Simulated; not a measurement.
The input (input.yaml):

```yaml
crystal:
  periodic: [false, false, false]
  atoms:
    - { symbol: Al, position_ang: [-0.132487, 0.329334, 0.266655] }
    - { symbol: "N", position_ang: [0.123512, 0.521131, 2.2602] }
    - { symbol: H, position_ang: [-0.6931, 0.127195, 2.744054] }
    - { symbol: H, position_ang: [0.958331, -0.009588, 2.538408] }
    - { symbol: O, position_ang: [1.281168, -0.613824, -0.090277] }
    - { symbol: Si, position_ang: [2.054768, -1.463434, -1.275005] }
    - { symbol: H, position_ang: [1.180668, -2.538629, -1.865332] }
    - { symbol: H, position_ang: [2.499726, -0.583934, -2.41204] }
    - { symbol: H, position_ang: [3.274322, -2.127513, -0.697024] }
    - { symbol: O, position_ang: [-1.67177, -0.48784, 0.282508] }
    - { symbol: Si, position_ang: [-2.509938, -1.317639, -0.88097] }
    - { symbol: H, position_ang: [-2.52116, -2.794658, -0.592483] }
    - { symbol: H, position_ang: [-3.940418, -0.858748, -0.932877] }
    - { symbol: H, position_ang: [-1.911432, -1.13535, -2.252722] }
    - { symbol: F, position_ang: [-0.129238, 1.932383, -0.243747] }
    - { symbol: H, position_ang: [0.243151, 1.495813, 2.560847] }
basis:
  gaussian: { orbitals: "6-31G*" }
hamiltonian:
  xc: pbe
  dispersion: d4
md:
  timestep: 0.5
  n_steps: 200
  ensemble: nve
  temperature: 100.0
  initial_velocities: maxwell_boltzmann
  seed: 7144
```

Launched with:

```bash
$ dft run input.yaml --threads 4 --pin off --max-ram 5120MiB --backend cpu --events-out ev --progress --plain --runs-dir out
```

Hardware: 4 threads of Arm Neoverse V2, with other jobs on the host.

Q: Roughly how long does this run take, and how much memory?

A: 6.2 min, with a peak of 0.23 GiB, for 201 ionic steps.
